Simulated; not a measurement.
Values are calculated unless marked as measured or tabulated.
Task: All-electron atom: Rn1.5+ in [Xe] 4f14 5d10 6p6 6s(up 0.5, down 0) (fractional occupations, a model configuration). Code: a radial shooting solver on a logarithmic mesh with Libxc functionals. Model: scalar-relativistic Kohn-Sham, PBE, spin-polarised, spherical densities, finite nucleus; Fermi nuclear charge, rms radius 5.6915 fm. Some entries of the table are withheld. Estimate them.

orbital,occ.,eigenvalue (Ry),<1/r> (bohr^-1),<r> (bohr)
1s up,1,-7244.708,109.2,0.01504
1s down,1,-7244.706,109.2,0.01504
2s up,1,-1320.421,25.70,0.06326
2s down,1,-1320.420,25.70,0.06326
2p up,3,-1120.355,22.18,0.05800
2p down,3,-1120.354,22.18,0.05800
3s up,1,-324.8088,9.515,0.1632
3s down,1,-324.8078,9.515,0.1632
3p up,3,-268.2048,8.506,0.1660
3p down,3,-268.2037,8.506,0.1660
3d up,5,-213.8398,7.949,0.1506
3d down,5,-213.8388,7.949,0.1506
4s up,1,-78.39766,4.123,0.3567
4s down,1,-78.39600,4.123,0.3567
4p up,3,-59.85509,3.680,0.3816
4p down,3,-59.85324,3.680,0.3816
4d up,5,-39.44311,3.318,0.3987
4d down,5,-39.44099,3.318,0.3987
4f up,7,-17.19688,2.951,0.4071
4f down,7,-17.19461,2.951,0.4071
5s up,1,-16.06710,1.791,0.7688
5s down,1,-16.06311,1.791,0.7687
5p up,3,-10.65145,1.544,0.8698
5p down,3,-10.64632,1.545,0.8694
5d up,5,-4.64407,1.227,1.070
5d down,5,-4.63260,1.228,1.069
6s up,0.5,-2.73378,0.7186,1.803
6s down,0,-2.70423,0.7177,1.807
6p up,3,-1.58765,(1),2.249
6p down,3,-1.56471,(2),2.261

Result: 
(1) 6p up <1/r> (bohr^-1): 0.5659
(2) 6p down <1/r> (bohr^-1): 0.5627

The calculation behind this needed 0.27 s on one thread of Arm Neoverse V2. The host was shared with other jobs, which can slow a run.
